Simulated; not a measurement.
# Nudged elastic band run: C2H2BrCl

Input:

```yaml
crystal:
  periodic: [false, false, false]
  atoms:
    - { symbol: C, position_ang: [0.541117, 0.24194, 0.545282] }
    - { symbol: C, position_ang: [-0.352427, -0.137407, -0.367845] }
    - { symbol: Cl, position_ang: [-1.488021, 0.958307, -1.089312] }
    - { symbol: Br, position_ang: [-0.479373, -1.931904, -0.981791] }
    - { symbol: H, position_ang: [1.238363, -0.477639, 0.975344] }
    - { symbol: H, position_ang: [0.582442, 1.282702, 0.872122] }
basis:
  gaussian: { orbitals: def2-SVP }
hamiltonian:
  xc: b3lyp
  dispersion: d4
neb:
  order_check: false
  images: 5
  f_tol: 0.05
  max_iterations: 60
  final_atoms:
    - { symbol: C, position_ang: [0.5411746, 0.24208817, 0.54534307] }
    - { symbol: C, position_ang: [-0.35253382, -0.1373307, -0.36786969] }
    - { symbol: Cl, position_ang: [-1.48796547, 0.95844156, -1.08915875] }
    - { symbol: Br, position_ang: [-0.47912182, -1.93224403, -0.98174889] }
    - { symbol: H, position_ang: [0.58188464, 1.28307161, 0.87185208] }
    - { symbol: H, position_ang: [1.23866287, -0.47802761, 0.97538218] }
  initial_path:
    images:
      - { positions_ang: [[0.541117, 0.24194, 0.545282], [-0.352427, -0.137407, -0.367845], [-1.488021, 0.958307, -1.089312], [-0.479373, -1.931904, -0.981791], [1.238363, -0.477639, 0.975344], [0.582442, 1.282702, 0.872122]] }
      - { positions_ang: [[0.55427288, 0.23821181, 0.53556686], [-0.35776588, -0.13621293, -0.37884248], [-1.36881479, 0.97681684, -1.22222842], [-0.5904919, -1.92822827, -0.83471399], [1.3521241, -0.24079035, 0.75662839], [0.45277659, 1.02620191, 1.09738964]] }
      - { positions_ang: [[0.56742875, 0.23448361, 0.52585172], [-0.36310476, -0.13501887, -0.38983996], [-1.24960858, 0.99532668, -1.35514484], [-0.70161079, -1.92455255, -0.68763698], [1.46588521, -0.0039417, 0.53791279], [0.32311118, 0.76970181, 1.32265727]] }
      - { positions_ang: [[0.58058463, 0.23075542, 0.51613658], [-0.36844364, -0.1338248, -0.40083744], [-1.13040237, 1.01383652, -1.48806126], [-0.81272969, -1.92087682, -0.54055997], [1.57964631, 0.23290696, 0.31919718], [0.19344577, 0.51320172, 1.54792491]] }
      - { positions_ang: [[0.56744795, 0.234533, 0.52587208], [-0.36314037, -0.13499343, -0.38984819], [-1.24959007, 0.99537153, -1.35509376], [-0.70152707, -1.92466589, -0.68762295], [1.24705909, 0.58296184, 0.50341548], [0.54185147, 0.18279195, 1.35707733]] }
      - { positions_ang: [[0.55431128, 0.23831059, 0.53560757], [-0.35783709, -0.13616207, -0.37885894], [-1.36877777, 0.97690654, -1.22212626], [-0.59032444, -1.92845496, -0.83468592], [0.91447186, 0.93301672, 0.68763378], [0.89025717, -0.14761783, 1.16622976]] }
      - { positions_ang: [[0.5411746, 0.24208817, 0.54534307], [-0.35253382, -0.1373307, -0.36786969], [-1.48796547, 0.95844156, -1.08915875], [-0.47912182, -1.93224403, -0.98174889], [0.58188464, 1.28307161, 0.87185208], [1.23866287, -0.47802761, 0.97538218]] }
```

Run as:

```bash
$ dft run input.yaml --threads 1 --pin off --max-ram 2048MiB --backend cpu --events-out ev --progress --plain --runs-dir out
```

Output, in part (warnings, iteration lines, the closing report on the highest movable image, with atoms numbered from 0):

```
NEB end point (image 0): max|allowed force component| = 8.003e-3 eV/Å (the criterion of neb.relax_end_points is 1.000e-2)
NEB end point (image 6): max|allowed force component| = 9.761e-3 eV/Å (the criterion of neb.relax_end_points is 1.000e-2)
NEB iter   1: max|band force component| = 2.614e1 eV/Å  barrier→ = 8.4778 eV  barrier← = 8.4778 eV  Δτ_max = 0.1972 Å  (194 SCF iters)
NEB iter   2: max|band force component| = 4.949e0 eV/Å  barrier→ = 3.3618 eV  barrier← = 3.3618 eV  Δτ_max = 0.0924 Å  (162 SCF iters)
NEB iter   3: max|band force component| = 1.966e0 eV/Å  barrier→ = 3.2152 eV  barrier← = 3.2152 eV  Δτ_max = 0.1172 Å  (159 SCF iters)
NEB iter   4: max|band force component| = 7.083e-1 eV/Å  barrier→ = 3.2171 eV  barrier← = 3.2171 eV  Δτ_max = 0.1105 Å  (165 SCF iters)
NEB iter   5: max|band force component| = 1.375e0 eV/Å  barrier→ = 3.1700 eV  barrier← = 3.1700 eV  Δτ_max = 0.0453 Å  (174 SCF iters)
NEB iter   6: max|band force component| = 3.985e-1 eV/Å  barrier→ = 3.1427 eV  barrier← = 3.1427 eV  CI = image 3  Δτ_max = 0.0193 Å  (148 SCF iters)
NEB iter   7: max|band force component| = 4.461e-1 eV/Å  barrier→ = 3.1307 eV  barrier← = 3.1307 eV  CI = image 3  Δτ_max = 0.0097 Å  (152 SCF iters)
NEB iter   8: max|band force component| = 4.227e-1 eV/Å  barrier→ = 3.1260 eV  barrier← = 3.1260 eV  CI = image 3  Δτ_max = 0.0168 Å  (141 SCF iters)
NEB iter   9: max|band force component| = 3.136e-1 eV/Å  barrier→ = 3.1209 eV  barrier← = 3.1209 eV  CI = image 3  Δτ_max = 0.0196 Å  (141 SCF iters)
NEB iter  10: max|band force component| = 1.437e-1 eV/Å  barrier→ = 3.1132 eV  barrier← = 3.1132 eV  CI = image 3  Δτ_max = 0.0195 Å  (136 SCF iters)
NEB iter  11: max|band force component| = 5.551e-2 eV/Å  barrier→ = 3.1119 eV  barrier← = 3.1119 eV  CI = image 3  Δτ_max = 0.0058 Å  (153 SCF iters)
NEB iter  12: max|band force component| = 4.315e-2 eV/Å  barrier→ = 3.1119 eV  barrier← = 3.1119 eV  CI = image 3  Δτ_max = 0.0000 Å  (290 SCF iters)
Total energy: -84658.92675897 eV, -3111.1581745107 hartree
Atom 0 at     0.572480     0.443080     0.541463 Å, force     0.042005     0.006576    -0.037160 eV/Å
Atom 1 at    -0.308733     0.008194    -0.366177 Å, force    -0.031744    -0.022069     0.014162 eV/Å
Atom 2 at    -1.176129     0.880556    -1.529617 Å, force    -0.000930     0.019783    -0.018299 eV/Å
Atom 3 at    -0.936595    -2.032330    -0.653223 Å, force     0.003291    -0.001400     0.008366 eV/Å
Atom 4 at     1.628635     0.190374     0.366136 Å, force    -0.003694     0.013390     0.015636 eV/Å
Atom 5 at     0.262443     0.446127     1.595218 Å, force    -0.008928    -0.016280     0.017296 eV/Å
Dipole moment:     0.062094     0.328411     0.000164 e Å
```

The run converged. Neighbouring images differ by up to 1.4 eV, so the band resolves the path poorly. A vibrational analysis at the climbing image gives one clearly imaginary mode, 2189i cm⁻¹: a first-order saddle point.

Final band (atoms are numbered from 1 in the order of the input):

```
image  path coordinate (Å)  energy (kcal/mol)  dihedral H6–C1–C2–Br4 (°)
    0                 0.00                0.0                        180
    1                 0.60               10.0                       -146
    2                 1.20               38.7                       -109
    3                 1.81               71.8                        -71
    4                 2.41               38.6                        -54
    5                 3.01               10.0                        -30
    6                 3.61                0.0                          0
```

Time of the run: 3.8 min on 1 thread of Intel(R) Xeon(R) Processor @ 2.70GHz, on a shared host, peak memory 0.2 GiB.
